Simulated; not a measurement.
Reactions of C₆H₁₀O₂, SMILES `CC(=O)C(C)C(C)=O`.

Computed with an electronic-structure code on PBE0-D4/def2-TZVP structures; ΔE is electronic, products minus reactants. CBS: MP2 limit from def2 TZ/QZ plus the TZ coupled-cluster correction, frozen cores. This one scheme is used for every species, atoms too. Functionals use def2-TZVPP. Open shells (•) are unrestricted, without spin–orbit coupling. Spin–orbit coupling would lower the free atoms: a little for C, O. Elements past krypton have def2 core potentials. For Br, Ga, I outer-core shells are correlated without core-valence functions, so the limit isn't a true one: a few kJ/mol of doubt a bond, and 10 to 20 or more in all where bonds break to atoms. Scalar relativity is left out up to krypton. One conformer a species, not always the lowest.

```tsv
reaction	PBE0-D4 (kJ/mol)	HF/CBS(def2) (kJ/mol)	B2PLYP (kJ/mol)	CCSD(T)/CBS(def2) (kJ/mol)
`CC(=O)C(C)C(C)=O` + CH₄ → `CC(=O)C(C)C` + acetaldehyde	42	26	37	39
`CC(=O)C(C)C(C)=O` → 6 C• + 10 H• + 2 O•	7738	5597	7603	7663
`CC(=O)C(C)C(C)=O` + HI → `CC(=O)I` + `CCC(C)=O`	-13	-4	-21	-10
`CC(=O)C(C)C(C)=O` + H₂ → `CC(=O)CC(C)=O` + CH₄	-67	-91	-74	-63
`CC(=O)C(C)C(C)=O` → `CC(=O)CC(C)=O` + `[CH2]` (triplet)	435	283	426	440
`CC(=O)C(C)C(C)=O` + `C1CC1` → `CC(=O)C1CC1` + `CCC(C)=O`	-22	-31	-25	-20
`CC(=O)C(C)C(C)=O` + `[OH][Ga]([OH])[Br]` → `C[O][Ga]([OH])[Br]` + `CC(=O)CC(C)=O`	61	45	56	65
`CC(=O)C(C)C(C)=O` + `BO` → `BOC(C)=O` + `CCC(C)=O`	-12	-39	-18	-7
`CC(=O)C(C)C(C)=O` + `C[SiH](N)N` → `CN[SiH](C)N` + `CC(=O)CC(C)=O`	39	32	39	45
`CC(=O)C(C)C(C)=O` → `CCC(=O)CC(C)=O`	0	-7	-1	2
```

Largest T1 diagnostic: 0.015, for `BOC(C)=O`.

Wall times of runs on species here (2 to 18 atoms): PBE0-D4/def2-TZVPP single point (19 runs), 0.05 to 14 s each on 2 to 4 threads, plus one NVIDIA H100 GPU for 4 of the runs; PBE0-D4/def2-TZVP vibrational analysis (14 runs), 0.15 s to 9.2 min each on 2 to 4 threads, plus one NVIDIA H100 GPU for one of the runs. They ran on various AMD EPYC, Arm Neoverse and Intel Xeon processors (where recorded). Some hosts and some GPUs were shared, and the program was a development build.
